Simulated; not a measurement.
One change: `CSC(O)[SiH3]` becomes `O[SiH2]C(O)[SiH3]`.

PBE0-D4/def2-TZVP geometries, multiplicity 1. Each molecule was computed in one conformer, which needn't be the lowest.

```tsv
property	`CSC(O)[SiH3]`
HOMO energy (ωB97M-V/def2-TZVPP) / eV	-8.90
size of the dipole moment (B3LYP/def2-TZVPP) / D	2.08
HOMO–LUMO gap (PBE0/def2-TZVPP) / eV	6.97
size of the dipole moment (ωB97M-V/def2-TZVPP) / D	2.10
HOMO–LUMO gap (PBE/def2-TZVPP) / eV	4.92
HOMO energy (PBE0/def2-TZVPP) / eV	-6.67
```

What does the change do to each property? (Best estimate.)

The program gave:
```
                                          property  `O[SiH2]C(O)[SiH3]`  shift
             HOMO energy (ωB97M-V/def2-TZVPP) / eV               -10.18  -1.28
  size of the dipole moment (B3LYP/def2-TZVPP) / D                 2.07  -0.01
              HOMO–LUMO gap (PBE0/def2-TZVPP) / eV                 7.75   0.78
size of the dipole moment (ωB97M-V/def2-TZVPP) / D                 2.08  -0.02
               HOMO–LUMO gap (PBE/def2-TZVPP) / eV                 5.38   0.46
                HOMO energy (PBE0/def2-TZVPP) / eV                -7.88  -1.21
```

With PBE0 the HOMO falls by 1.21 eV and the LUMO falls by 0.44 eV, so the gap widens by about 0.77 eV. PBE moves the HOMO by -0.95 eV and ωB97M-V by -1.28 eV. Dipoles are sizes alone; their direction can turn.

B3LYP here is the variant with VWN-RPA as its local correlation; programs differ in this.

Positive LUMOs are unbound, so they and the gaps depend on the basis.

Wall-clock times of runs on species here (13 atoms): PBE0-D4/def2-TZVPP single point (2 runs), 3.2 to 4.1 s each; wB97M-V/def2-TZVPP single point (2 runs), 12 to 16 s each; PBE0-D4/def2-TZVP relaxation (2 runs), 36 to 75 s each. They ran on 4 threads of Arm Neoverse V1 or Arm Neoverse V2. The hosts were shared, and the program was a development build.
